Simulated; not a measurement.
Reactions of F₂H₃NSi (`N[SiH](F)F`).

Gas-phase electronic energies from the program, PBE0-D4/def2-TZVP geometries. CCSD(T)/CBS adds triple-zeta CCSD(T) − MP2 to the extrapolated MP2 energy (def2 sets, frozen cores). Small cases extrapolate CCSD(T) itself. Double bonds are as drawn, so ΔE can hold a change between cis and trans. Open shells (•) are unrestricted, without spin–orbit coupling. Each species was taken in one conformer, which may not be the lowest.

Question: Order these by ΔE at CCSD(T)/CBS, lowest first. (An estimate is asked.)
A. `N[SiH](F)F` + H• → `[NH][SiH](F)F`• + H₂
B. `N[SiH](F)F` + `C=C[SiH2]O` → `C=C[SiH2]O[SiH](F)F` + NH₃
C. `N[SiH](F)F` + `O[SiH2]S` → `F[SiH](F)O[SiH2]S` + NH₃
D. `N[SiH](F)F` + `C#C/N=C/O` → `N[SiH](F)/N=C/O` + `C#CF`
E. `N[SiH](F)F` + `CCCC(=O)O` → `N[Si](O)(F)F` + `CCCC=O`
F. `N[SiH](F)F` + `C=C[SiH3]` → `F[SiH](F)/C=C\[SiH3]` + NH₃
G. `N[SiH](F)F` + `C[SiH2][AlH][OH]` → `C[SiH2][SiH](F)F` + `[NH2][AlH][OH]`
H. `N[SiH](F)F` + H₂O → `N[SiH](O)F` + H–F

Answer: E (-0.94 eV), B (-0.73 eV), C (-0.64 eV), G (-0.06 eV), H (+0.43 eV), A (+0.57 eV), F (+0.78 eV), D (+1.90 eV).

Largest T1 diagnostic: 0.015, for `C#C/N=C/O`.

Extrapolated directly: `N[SiH](F)F` + H₂O → `N[SiH](O)F` + H–F.

Wall-clock times of runs on species here: PBE0-D4/def2-TZVP vibrational analysis (16 runs), 0.15 s to 4 min each. They ran on 2 to 4 threads of various AMD EPYC and Intel Xeon processors (where recorded). Some shared hosts; development build.
